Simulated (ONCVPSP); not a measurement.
# Logarithmic derivatives: neptunium (Np), ONCV

neptunium (Np), optimised norm-conserving Vanderbilt (ONCV), made with ONCVPSP 4.0.1 (PBE, scalar-relativistic). Core [Xe] 4f14 5d10 6s2, reference 5f4 6p6 6d1 7s2. Waves: 7s: rc 3.05 bohr, ncon 3, nbas 7, qcut 1.9 1/bohr, 1 projector; 6p: rc 2.40 bohr, ncon 3, nbas 7, qcut 6.3 1/bohr, 2 projectors, debl 3.5 Ha; 6d: rc 3.20 bohr, ncon 4, nbas 7, qcut 3.9 1/bohr, 1 projector; 5f: rc 1.15 bohr, ncon 4, nbas 7, qcut 8.7 1/bohr, 3 projectors, debl 2.7 Ha. Local part: polynomial inside 1.00 bohr (lpopt 5, dvloc0 1 Ha). Core correction: Teter function, fcfact 5.25, rcfact 1.25.

The phase is arctan(r·R′/R) of the radial function R(r), unwrapped; energies in Ha, scanned from -2 to 5 Ha. A pole is an energy at which the radial function vanishes at the test radius. The pseudo phase is shifted by a multiple of π to meet the all-electron one at the reference energy, and phase errors are pseudo minus all-electron; the curves can meet again beyond the range given. Levels narrower than the energy grid can be missing from the lists of poles.

Q: For each channel, where are the poles, and over which energies does the pseudopotential scatter like the atom?

A:

```json
{"channel": "s", "radius (bohr)": "3.09", "reference energy (Ha)": "-0.16", "poles, all-electron": "-1.82, 1.05, 4.85", "poles, pseudo": "0.49, 1.82", "unbroken range about the reference energy with phases within 0.05 rad": "-1.6 to 0.2", "phase error 1 Ha above the reference energy (rad)": "-2.716"}
{"channel": "p", "radius (bohr)": "2.43", "reference energy (Ha)": "-0.88", "poles, all-electron": "-0.44, 4.38", "poles, pseudo": "-0.44, 4.35", "unbroken range about the reference energy with phases within 0.05 rad": "the whole range", "phase error 1 Ha above the reference energy (rad)": "-0.001"}
{"channel": "d", "radius (bohr)": "3.24", "reference energy (Ha)": "-0.08", "poles, all-electron": "0.28, 2.77", "poles, pseudo": "0.28, 2.59", "unbroken range about the reference energy with phases within 0.05 rad": "below 1.0", "phase error 1 Ha above the reference energy (rad)": "-0.029"}
{"channel": "f", "radius (bohr)": "1.17", "reference energy (Ha)": "-0.16", "poles, all-electron": "3.76", "poles, pseudo": "3.76", "unbroken range about the reference energy with phases within 0.05 rad": "the whole range", "phase error 1 Ha above the reference energy (rad)": "-0.000"}
```

Note: ghosts flagged at negative energy: s at -562.5 eV, s at -157.4 eV, p at -112.2 eV, d at -55.0 eV; GHOST(+) flagged for f at 389.4 eV. A true bound ghost makes a file unfit for plane-wave use.

Phases in the s channel:

| E (Ha) | all-electron | pseudo |
| --- | --- | --- |
| -1.98 | 1.269 | -1.795 |
| -1.80 | -1.637 | -1.812 |
| -1.62 | -1.780 | -1.833 |
| -1.44 | -1.824 | -1.860 |
| -1.26 | -1.864 | -1.894 |
| -1.08 | -1.913 | -1.942 |
| -0.90 | -1.983 | -2.012 |
| -0.72 | -2.094 | -2.124 |
| -0.54 | -2.298 | -2.329 |
| -0.36 | -2.738 | -2.760 |
| -0.18 | -3.515 | -3.515 |
| 0.00 | -4.092 | -4.105 |
| 0.18 | -4.358 | -4.398 |
| 0.36 | -4.496 | -4.577 |
| 0.54 | -4.579 | -4.774 |
| 0.72 | -4.637 | -5.981 |
| 0.90 | -4.681 | -7.518 |
| 1.08 | -4.719 | -7.679 |
| 1.26 | -4.753 | -7.747 |
| 1.44 | -4.787 | -7.791 |
| 1.62 | -4.825 | -7.824 |
| 1.80 | -4.871 | -7.851 |
| 1.98 | -4.934 | -7.877 |
| 2.16 | -5.036 | -7.902 |
| 2.34 | -5.237 | -7.928 |
| 2.52 | -5.771 | -7.959 |
| 2.70 | -6.810 | -7.997 |
| 2.88 | -7.336 | -8.049 |
| 3.06 | -7.533 | -8.133 |
| 3.24 | -7.630 | -8.296 |
| 3.42 | -7.688 | -8.731 |
| 3.60 | -7.728 | -9.823 |
| 3.78 | -7.757 | -10.462 |
| 3.96 | -7.780 | -10.678 |
| 4.14 | -7.798 | -10.777 |
| 4.32 | -7.814 | -10.835 |
| 4.50 | -7.829 | -10.873 |
| 4.68 | -7.842 | -10.901 |
| 4.86 | -7.854 | -10.923 |

The phases are scanned on a grid, which can step over a narrow ghost, so a range of agreement may be shorter than given.

Time and hardware: the ONCVPSP run behind this took 4.9 s of wall time on one thread (processor not recorded).
